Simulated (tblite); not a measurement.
Computed with GFN2-xTB (tblite): harmonic, unscaled wavenumbers at the GFN2-xTB geometry, gas phase. Errors from tens to a few hundred cm⁻¹ against measured bands are possible. Modes of hydrogen on germanium can be 10 to 20 % off. One conformer each. Open shells enter through the occupations alone, without spin polarisation, and single modes of such species can be off by tens of per cent. Thermal functions are those of the rigid rotor and harmonic oscillator, without mixing of conformers.

Problem. Order these by their heat capacity Cp at 500 K, highest first (cal/(mol K)).
A. `C[NH][GeH2][NH2]`
B. `N#C[Si](N)C#N` [radical]
C. `CCOCOCC`
D. `O=[N+]([O-])C1=CC=CC=C1Cl`
E. `C/C=C\P=C`

Solution. C (51.2), D (47.3), A (37.5), E (35.5), B (31.3).

```
                SMILES  atoms  mass (u)  symmetry number  modes under 300 cm⁻¹  ZPE (kcal/mol)  S translation (cal/(mol K))  S rotation  S vibration  S spin      S    Cp
               CCOCOCC     19    104.08                2                     7           104.1                         42.4        28.0         44.1     0.0  114.5  51.2
O=[N+]([O-])c1ccccc1Cl     14    156.99                1                     5            56.7                         43.7        31.4         37.2     0.0  112.2  47.3
      C[NH][GeH2][NH2]     12    121.99                1                     5            57.3                         42.9        27.5         29.9     0.0  100.3  37.5
             C=P/C=C\C     12     86.03                1                     4            59.2                         41.9        27.8         26.3     0.0   96.0  35.5
         N#C[Si](N)C#N      8     96.00                1                     5            25.8                         42.2        29.2         32.3     1.4  105.0  31.3
```

Entropies and Cp are for 500 K and 1 bar.

Cost: 3 of the runs behind this (GFN2-xTB harmonic vibrations; inputs of 12 to 14 atoms) needed 0.39 to 0.64 s of wall time each, on one thread of various Arm Neoverse and Intel Xeon processors. The hosts were shared with other jobs, which can slow a run.
